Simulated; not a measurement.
A made-up structure of CH$_{2}$OSSi, closed shell:

```csv
atom,x (Å),y (Å),z (Å)
O1,-0.8077,-2.2830,0.5270
Si2,0.8880,0.2390,0.0591
C3,-0.1245,-1.0817,0.2475
S4,-0.4855,0.8285,-0.9419
H5,2.1047,0.9494,0.2361
H6,-1.2296,1.6085,-0.1055
```

It is relaxed with PBE-D4/def2-SVP and then PBE0-D4/def2-TZVP. Atoms count as bonded within 1.22 times the sum of their covalent radii (H–H: 0.88 Å). The end point is not checked to be a true minimum.

**Question.** Does its bonding change? (Judge from chemistry; the calculation decides.)

**Answer.** The calculation gives: No: no bond forms or breaks.

Where it ends: The first stage lowers the energy by 4.79 eV in 13 steps. It ends as CH₂OSSi ([O][C][SiH][SH]):
| atom | x (Å) | y (Å) | z (Å) |
| --- | --- | --- | --- |
| O1 | -0.5074 | -2.1017 | 0.7749 |
| Si2 | 1.0580 | 0.0431 | -0.6452 |
| C3 | 0.0667 | -1.2116 | 0.3735 |
| S4 | -0.7403 | 1.1747 | -1.1565 |
| H5 | 1.5411 | 0.6855 | 0.6286 |
| H6 | -1.0726 | 1.6708 | 0.0471 |

Labels in which every atom is bracketed show which atoms are joined, not bond orders.

For scale, one of the runs: PBE0-D4/def2-TZVP relaxation, 148 basis functions, launched by `dft run in.yaml --threads 2 --pin off --events-out ev --progress --plain --max-ram 4352MiB`. Hardware: 2 CPU threads of an Arm Neoverse N1, shared host. Wall time about 51 s.
